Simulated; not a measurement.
CH8OSiSn (`[SiH3]O[CH2][SnH3]`). Total charge 0; spin multiplicity 1. Sn takes the def2 core potential. The structure was optimised at the PBE0-D4/def2-TZVP level. It is one conformer, not always the lowest.

```xyz
12

Si   -0.869   -1.553    1.107
O     0.379   -0.487    0.998
C     0.212    0.833    0.519
Sn    0.869    1.007   -1.544
H    -0.314   -2.782    1.717
H    -1.960   -0.989    1.950
H    -1.437   -1.853   -0.236
H    -0.828    1.174    0.603
H     0.820    1.501    1.133
H     0.580    2.594   -2.114
H     2.538    0.665   -1.628
H     0.010   -0.110   -2.507
```

Q: What is the dipole moment at PBE/def2-TZVPP? (Best estimate.)

A: the program gave: 0.90 D, with components (-0.60, 0.60, 0.29) D in this frame, pointing from negative to positive charge.

Q: And with r2SCAN, B3LYP, ωB97M-V? (Best estimate.)

A: The calculation gave: r2SCAN 0.92 D, B3LYP 0.95 D, ωB97M-V 0.94 D.

Q: Give the Mulliken charges with PBE, ωB97M-V, B3LYP in def2-TZVPP. (Estimate.)

A: Computed: 
```json
{"atom": "Si1", "PBE": "0.35", "ωB97M-V": "0.31", "B3LYP": "0.42"}
{"atom": "O2", "PBE": "-0.30", "ωB97M-V": "-0.37", "B3LYP": "-0.38"}
{"atom": "C3", "PBE": "-0.27", "ωB97M-V": "-0.34", "B3LYP": "-0.27"}
{"atom": "Sn4", "PBE": "0.53", "ωB97M-V": "0.48", "B3LYP": "0.60"}
{"atom": "H5", "PBE": "-0.05", "ωB97M-V": "-0.02", "B3LYP": "-0.06"}
{"atom": "H6", "PBE": "-0.07", "ωB97M-V": "-0.04", "B3LYP": "-0.08"}
{"atom": "H7", "PBE": "-0.07", "ωB97M-V": "-0.04", "B3LYP": "-0.07"}
{"atom": "H8", "PBE": "0.10", "ωB97M-V": "0.13", "B3LYP": "0.11"}
{"atom": "H9", "PBE": "0.12", "ωB97M-V": "0.15", "B3LYP": "0.13"}
{"atom": "H10", "PBE": "-0.12", "ωB97M-V": "-0.09", "B3LYP": "-0.13"}
{"atom": "H11", "PBE": "-0.11", "ωB97M-V": "-0.09", "B3LYP": "-0.13"}
{"atom": "H12", "PBE": "-0.11", "ωB97M-V": "-0.09", "B3LYP": "-0.13"}
```

B3LYP here is the variant with VWN-RPA as its local correlation; programs differ in this.

Wall times of runs on this molecule (12 atoms): PBE0-D4/def2-TZVPP single point, 2.4 s; B97M-V/def2-TZVPP single point, 5.5 s; wB97M-V/def2-TZVPP single point, 8 s; PBE0-D4/def2-TZVP relaxation, 53 s; PBE0-D4/def2-TZVP vibrational analysis, 2.1 min. They ran on 4 threads of Intel Xeon Platinum 8488C. The hosts were shared with other jobs. The program was a development build.
